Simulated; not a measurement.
Reactions of BCl3F2Si (`FB(F)[Si](Cl)(Cl)Cl`).

Calculated with an electronic-structure code (gas phase, PBE0-D4/def2-TZVP geometries, no zero-point term in ΔE). CCSD(T)/CBS is the MP2 limit (def2-TZVPP, def2-QZVPP) plus CCSD(T) − MP2 in def2-TZVPP, frozen cores. This one scheme is used for every species. DFT in def2-TZVPP. B3LYP here is the variant with VWN-RPA as its local correlation; programs differ in this. For Se outer-core shells are correlated without core-valence functions, which leaves a few kJ/mol of doubt a bond. Scalar relativity is left out up to krypton. Each species was taken in one conformer, which may not be the lowest.

| reaction | B3LYP-D4 (kcal/mol) | CCSD(T)/CBS(def2) (kcal/mol) |
| --- | --- | --- |
| `FB(F)[Si](Cl)(Cl)Cl` + `C[SiH3]` → `C[SiH2]B(F)F` + trichlorosilane | 0.1 | -1.3 |
| `FB(F)[Si](Cl)(Cl)Cl` + `C[SeH]` → `C[Se]B(F)F` + trichlorosilane | -18.7 | -20.5 |
| `FB(F)[Si](Cl)(Cl)Cl` + acetylene → `C#C[Si](Cl)(Cl)Cl` + `FBF` | -14.6 | -15.7 |
| `FB(F)[Si](Cl)(Cl)Cl` + CH₃NH₂ → `CNB(F)F` + trichlorosilane | -34.8 | -35.4 |
| `FB(F)[Si](Cl)(Cl)Cl` + `N=C=O` → `O=C=N[Si](Cl)(Cl)Cl` + `FBF` | -28.2 | -29.2 |
| `FB(F)[Si](Cl)(Cl)Cl` + SiH₄ → `FB(F)[SiH3]` + trichlorosilane | 0.4 | -1.1 |

Largest T1 diagnostic: 0.018, for `N=C=O`.

Wall times of runs on species here (4 to 10 atoms): PBE0-D4/def2-TZVPP single point (15 runs), 0.4 to 8 s each; PBE0-D4/def2-TZVP vibrational analysis (14 runs), 6 s to 4.8 min each. They ran on 2 to 4 threads of various Arm Neoverse and Intel Xeon processors (where recorded). Some hosts were shared, and the program was a development build.
